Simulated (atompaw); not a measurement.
**californium PAW (atompaw): all-electron and pseudo phase curves**

```json
{"Element": "Cf", "Generator": "atompaw 4.2.0.5", "Type": "PAW", "Functional": "PBE", "Relativity": "scalar-relativistic", "Frozen core": "[Xe] 4f14 5d10 6s2", "Valence charge": "18", "Reference configuration": "5f10 6p6 6d0 7s1 7p1", "Partial waves": "7s (bound): rc 3.00 bohr; 7s channel at 0.8 Ry: rc 3.00 bohr; 6p (bound): rc 2.45 bohr; 7p (bound): rc 3.00 bohr; 6d (bound, empty): rc 3.00 bohr; 6d channel at 1.05 Ry: rc 3.00 bohr; 5f (bound): rc 1.10 bohr; 5f channel at 2.7 Ry: rc 1.10 bohr", "Local potential": "troulliermartins scheme with l = 4 at 0 Ry, radius 2.00 bohr", "Core correction": "smooth core density matched at 2.05 bohr", "Augmentation charge": "sinc compensation charge, radius 2.95 bohr; PAW radius 3.00 bohr; waves and projectors: custom polynom vanderbiltortho"}
```

The phase is arctan(r·u′/u) with u = r·R(r), unwrapped; energies in Ry, scanned from -4 to 5 Ry. A pole is an energy at which the radial function vanishes at the test radius. The pseudo phase is shifted by a multiple of π to meet the all-electron one at the reference energy, and phase errors are pseudo minus all-electron; the curves can meet again beyond the range given. Levels narrower than the energy grid can be missing from the lists of poles.

Problem. For each channel, where are the poles, and over which energies does the pseudopotential scatter like the atom?

Solution.

```json
{"channel": "s", "radius (bohr)": "3.01", "reference energy (Ry)": "-0.37", "poles, all-electron": "1.89", "poles, pseudo": "1.86, 2.28", "unbroken range about the reference energy with phases within 0.05 rad": "below 2.2", "phase error 1 Ry above the reference energy (rad)": "-0.000"}
{"channel": "p", "radius (bohr)": "3.01", "reference energy (Ry)": "-0.12", "poles, all-electron": "-1.76, 3.75", "poles, pseudo": "-1.76, 1.71", "unbroken range about the reference energy with phases within 0.05 rad": "below 0.6", "phase error 1 Ry above the reference energy (rad)": "-0.214"}
{"channel": "d", "radius (bohr)": "3.01", "reference energy (Ry)": "-0.15", "poles, all-electron": "0.77", "poles, pseudo": "0.77", "unbroken range about the reference energy with phases within 0.05 rad": "below 2.9", "phase error 1 Ry above the reference energy (rad)": "-0.000"}
{"channel": "f", "radius (bohr)": "3.01", "reference energy (Ry)": "-0.43", "poles, all-electron": "-0.38, 3.72", "poles, pseudo": "-0.38, 3.72", "unbroken range about the reference energy with phases within 0.05 rad": "the whole range", "phase error 1 Ry above the reference energy (rad)": "+0.000"}
```

Note: ghost state, extra bound levels that the all-electron valence spectrum of the same l lacks: s at -119.5 eV. A true bound ghost makes a file unfit for plane-wave use.

Phases in the f channel:

| E (Ry) | all-electron | pseudo |
| --- | --- | --- |
| -4.00 | 1.415 | 1.415 |
| -3.52 | 1.405 | 1.405 |
| -3.04 | 1.395 | 1.395 |
| -2.56 | 1.381 | 1.381 |
| -2.08 | 1.364 | 1.364 |
| -1.60 | 1.341 | 1.341 |
| -1.12 | 1.302 | 1.302 |
| -0.64 | 1.167 | 1.167 |
| -0.16 | -1.796 | -1.796 |
| 0.32 | -1.923 | -1.923 |
| 0.80 | -2.089 | -2.089 |
| 1.28 | -2.528 | -2.527 |
| 1.76 | -3.695 | -3.694 |
| 2.24 | -4.334 | -4.334 |
| 2.72 | -4.542 | -4.542 |
| 3.20 | -4.643 | -4.643 |
| 3.68 | -4.708 | -4.708 |
| 4.16 | -4.760 | -4.760 |
| 4.64 | -4.812 | -4.811 |

The atompaw run behind this took 8.7 s of wall time on one thread (processor not recorded).
